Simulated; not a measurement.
Reactions of C$_{2}$H$_{9}$NSSi (`NCC([SiH3])S`).

Gas-phase electronic energies from the program, PBE0-D4/def2-TZVP geometries. CCSD(T)/CBS is the MP2 limit (def2-TZVPP, def2-QZVPP) plus CCSD(T) − MP2 in def2-TZVPP, frozen cores. This one scheme is used for every species. Functionals use def2-TZVPP. One conformer a species, not always the lowest.

```json
{"reaction": "`NCC([SiH3])S` → `CNCS[SiH3]`", "CCSD(T)/CBS(def2) (kcal/mol)": "-7.4"}
{"reaction": "`NCC([SiH3])S` → `CC(S)N[SiH3]`", "CCSD(T)/CBS(def2) (kcal/mol)": "?"}
{"reaction": "`NCC([SiH3])S` + NH₃ → `NC([SiH3])S` + CH₃NH₂", "CCSD(T)/CBS(def2) (kcal/mol)": "?"}
{"reaction": "`NCC([SiH3])S` → `NCCS` + `[SiH2]`", "CCSD(T)/CBS(def2) (kcal/mol)": "55.6"}
{"reaction": "`NCC([SiH3])S` + H₂ → `[SiH3]CS` + CH₃NH₂", "CCSD(T)/CBS(def2) (kcal/mol)": "-9.9"}
{"reaction": "`NCC([SiH3])S` + `NB(O)Cl` → `NB(Cl)O[SiH3]` + `NCCS`", "CCSD(T)/CBS(def2) (kcal/mol)": "-20.3"}
{"reaction": "`NCC([SiH3])S` + `FCS` → `NCSCF` + `[SiH3]CS`", "CCSD(T)/CBS(def2) (kcal/mol)": "3.8"}
{"reaction": "`NCC([SiH3])S` → `CN(C)[SiH2]S`", "CCSD(T)/CBS(def2) (kcal/mol)": "?"}
{"reaction": "`NCC([SiH3])S` + `CCSS` → `CCSS[SiH3]` + `NCCS`", "CCSD(T)/CBS(def2) (kcal/mol)": "-14.9"}
{"reaction": "`NCC([SiH3])S` → `CN[SiH](C)S`", "CCSD(T)/CBS(def2) (kcal/mol)": "-48.0"}
```

Problem. Fill in the missing values. (An estimate is asked.)

Solution. Computed: `NCC([SiH3])S` → `CC(S)N[SiH3]`: -14.2 kcal/mol; `NCC([SiH3])S` + NH₃ → `NC([SiH3])S` + CH₃NH₂: +13.5 kcal/mol; `NCC([SiH3])S` → `CN(C)[SiH2]S`: -31.3 kcal/mol.

Largest T1 diagnostic: 0.014, for `[SiH2]`.

Wall times of runs on species here (2 to 14 atoms): CCSD(T)/def2-QZVPP single point (3 runs), 0.15 to 10 s each on 2 threads; MP2/def2-QZVPP single point (15 runs), 4.9 to 70 s each on 2 to 4 threads; PBE0-D4/def2-TZVP relaxation (18 runs), 0.15 to 96 s each on 2 to 4 threads; CCSD(T)/def2-TZVPP single point (18 runs), 0.1 s to 14 min each on 2 to 4 threads. They ran on various AMD EPYC, Arm Neoverse and Intel Xeon processors (where recorded). Some hosts were shared, so the times are rough. The program was a development build.
